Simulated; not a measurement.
Trial structure: Sb2Te, start arrangement: planar ring, atoms in the order Sb-Sb-Te.

```xyz
3

Sb     1.5907     0.0000     0.0000
Sb    -0.7954     1.3776     0.0000
Te    -0.7954    -1.3776     0.0000
```
Charge 0, spin multiplicity 1.

### Question
Where does a relaxation with B3LYP (VWN5)-D3(BJ)/def2-TZVP with def2 ECPs, restricted take it?

### Answer
After 5 energy evaluations the energy has fallen by 3.80 kcal/mol and the network of the start is kept, and the end is planar, 3 bonds (2 Sb with 2 neighbours, 1 Te with 2 neighbours). The end point (C2v): minimum.

Final geometry:
Distances (Å): Sb1–Sb2 2.619, Sb1–Te3 2.844, Sb2–Te3 2.844; angles (°): Sb2–Sb1–Te3 62.6, Sb1–Sb2–Te3 62.6, Sb1–Te3–Sb2 54.8.

Spin–orbit coupling is left out, which matters for heavy atoms. The multiplicity was held at 1; other spin states were not compared, and one may lie lower. Bonds are judged by distance (1.2 times the sum of covalent radii, 1.32 for bridging hydrogen, 1.5 where pieces are held stiffly; atoms across a flat four-ring of two O, N, S or halogen bridges, and doubly bridged s-block atoms, are not joined).
